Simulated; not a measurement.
Reactions of CH7ClGeSi, SMILES `Cl[SiH2][CH2][GeH3]`.

Gas-phase electronic energies from the program, PBE0-D4/def2-TZVP geometries. CCSD(T)/CBS adds triple-zeta CCSD(T) − MP2 to the extrapolated MP2 energy (def2 sets, frozen cores). This one scheme is used for every species. DFT in def2-TZVPP. For Br, Ge outer-core shells are correlated without core-valence functions, which leaves a few kJ/mol of doubt a bond. Scalar relativity is left out up to krypton. One conformer a species, not always the lowest.

```
                                                                                       reaction  PBE-D4 (eV)  MP2/CBS(def2) (eV)  CCSD(T)/CBS(def2) (eV)
                                            `Cl[SiH2][CH2][GeH3]` + `CC` → `CCC[SiH2]Cl` + GeH₄         0.37                0.46                    0.42
                                       `Cl[SiH2][CH2][GeH3]` + H–F → `F[SiH2][CH2][GeH3]` + HCl        -0.30               -0.29                   -0.35
                                       `Cl[SiH2][CH2][GeH3]` + HBr → `[GeH3][Br]` + `C[SiH2]Cl`        -0.92               -0.89                   -0.88
                                     `Cl[SiH2][CH2][GeH3]` + HCl → `Cl[SiH2]Cl` + `[CH3][GeH3]`        -0.88               -0.91                   -0.87
            `Cl[SiH2][CH2][GeH3]` + `CS[Si](F)(F)Cl` → `F[Si](F)(Cl)S[SiH2]Cl` + `C[CH2][GeH3]`        -0.56               -0.58                   -0.54
                                       `Cl[SiH2][CH2][GeH3]` + BH₃ → `B[SiH2][CH2][GeH3]` + HCl         1.11                1.39                    1.26
                       `Cl[SiH2][CH2][GeH3]` + `F[SiH2]F` → `F[SiH](F)[CH2][GeH3]` + `[SiH3]Cl`        -0.08               -0.03                   -0.05
`Cl[SiH2][CH2][GeH3]` + `C=[CH][AlH][CH2][SiH3]` → `C=[CH][AlH][SiH2]Cl` + `[SiH3]C[CH2][GeH3]`         0.68                0.94                    0.83
                        `Cl[SiH2][CH2][GeH3]` + `C[SiH2]F` → `F[SiH2]C[SiH2]Cl` + `[CH3][GeH3]`         0.02                0.04                    0.03
                                       `Cl[SiH2][CH2][GeH3]` + H₂O → `O[SiH2][CH2][GeH3]` + HCl         0.16                0.16                    0.12
```

Largest T1 diagnostic: 0.012, for `F[SiH2]F`.

Wall times of runs on species here (2 to 14 atoms): PBE-D4/def2-TZVPP single point (27 runs), 0.2 to 6.5 s each on 2 to 4 threads, plus one NVIDIA H100 GPU for 2 of the runs; PBE0-D4/def2-TZVPP single point (27 runs), 0.15 to 8 s each on 2 to 4 threads, plus one NVIDIA H100 GPU for 2 of the runs; PBE0-D4/def2-TZVP relaxation (27 runs), 0.65 s to 1.9 min each on 2 to 4 threads, plus one NVIDIA H100 GPU for 3 of the runs; PBE0-D4/def2-TZVP vibrational analysis (19 runs), 0.8 s to 2.7 min each on 2 to 4 threads. They ran on various AMD EPYC, Arm Neoverse and Intel Xeon processors (where recorded). Some hosts and some GPUs were shared, and the program was a development build.
